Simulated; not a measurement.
Fractional charge and spin in the 6d shell of hassium: the spin-up occupation runs from 2 to 3 and the spin-down occupation from 2 to 3; the fullest corner is Hs+, [Rn] 5f14 7s(up 0.5, down 0.5) 6d(up 3, down 3). Calculated with a radial shooting solver on a logarithmic mesh with Libxc functionals: scalar-relativistic Kohn-Sham, PBE, spin-polarised, spherical densities, point nucleus. Energy (eV) minus the two flat planes that join the four corners (they meet along the diagonal where the two added fractions sum to one electron); zero is where a piecewise linear energy would lie.

down \ up       2    2.25     2.5    2.75       3
2           0.000  -1.009  -1.337  -0.997   0.000
2.25       -1.009  -1.295  -0.915   0.120  -0.912
2.5        -1.337  -0.915   0.160  -0.834  -1.205
2.75       -0.997   0.120  -0.834  -1.167  -0.896
3           0.000  -0.912  -1.205  -0.896   0.000

Corners above the fullest one (they belong to Hs2+ and the next ion): (up 3, down 2) 17.751 eV, (up 2, down 3) 17.751 eV, (up 2, down 2) 46.327 eV. With half an added electron in each spin the energy lies 0.160 eV from the planes, and with half an added electron in spin up alone -1.337 eV. The planes are only a guide here: the flat-plane condition holds for ground states with one frontier orbital, while this shell is degenerate and averaged over m.

Cost: 15 timed runs behind this took 0.43 to 3.9 s of wall time each (median 0.45 s), on one thread (processor not recorded).
